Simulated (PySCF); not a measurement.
## Computed properties of In(H)2(Me)(PH3) (CH8InP), SMILES P.[CH3][InH2] (of its parts, which are bonded in the computed structure), neutral, multiplicity 1

In(H)2(Me)(PH3) (CH8InP), SMILES P.[InH2][CH3] (of its parts, which are bonded in the computed structure), neutral, multiplicity 1. Coordinates come from a B3LYP-D3(BJ)/def2-SVP optimisation. The structure was generated by enumeration; whether it is a known compound was not checked. The def2 effective core potentials stand for the cores of In; spin–orbit coupling is left out. Other conformers were not sampled. All values are computed for the isolated molecule unless a solvent is named; none is compared with measurement here.

**Structure.** All 27 harmonic modes at B3LYP-D3(BJ)/def2-SVP (PySCF) are real, so it is a minimum.

**Vibrations.** The strongest infrared lines (harmonic, unscaled, degenerate partners summed) lie at 1714 cm⁻¹ (336 km/mol, H 99 %), 1724 cm⁻¹ (160 km/mol, H 100 %), 608 cm⁻¹ (149 km/mol, H 97 %). The softest mode is at 57 cm⁻¹ and the zero-point energy is 45.5 kcal/mol.

**Electronic structure.** HF/def2-TZVP (PySCF) places the frontier levels at -9.71 and 1.85 eV, a gap of 11.56 eV, and gives a dipole moment of 3.41 D and a mean polarisability of 77.5 bohr³. PBE/def2-TZVP (PySCF) at the same geometry gives -5.93 and -1.13 eV, so its gap is 6.76 eV narrower. An orbital gap is neither the optical nor the fundamental gap.

**Excitations.** TDDFT-B3LYP/def2-SVPD (PySCF) has S1 at 5.34 eV (232 nm, f = 0.003, weak); the most intense of the 10 singlets computed lies at 6.81 eV (f = 0.20). T1 (TDA) is at 5.11 eV. TDDFT-PBE/def2-SVPD (PySCF) puts S1 at 4.91 eV. No vertical singlet excitation falls in the visible range (under 3.1 eV).
